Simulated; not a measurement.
Values are calculated unless marked as measured or tabulated.
Correlation energies from several functionals, in hartree. Species: Ca2+ [Ar]; P [Ne] 3s2 3p3. Level of theory: non-relativistic Kohn-Sham, r2SCAN, spin-polarised, spherical densities, point nucleus; meta-GGA in the generalised Kohn-Sham scheme (a radial shooting solver on a logarithmic mesh with Libxc functionals). Every spin shell is full or empty, so the densities are truly spherical. Functionals are evaluated on that one density, not self-consistently.

functional      Ca2+         P
PW92         -1.5131   -1.1132
VWN5         -1.5201   -1.1190
PZ           -1.5103   -1.1084
Wigner      -0.94696  -0.68864
Chachiyo     -1.4872   -1.0907
PBE         -0.74163  -0.52617
P86         -0.84385  -0.59659
TPSS        -0.74602  -0.53143
Tao-Mo      -0.68735  -0.47971

Timing: of two timed runs behind this, the shorter took 0.18 s of wall time and the longer 0.2 s, on one thread (processor not recorded).
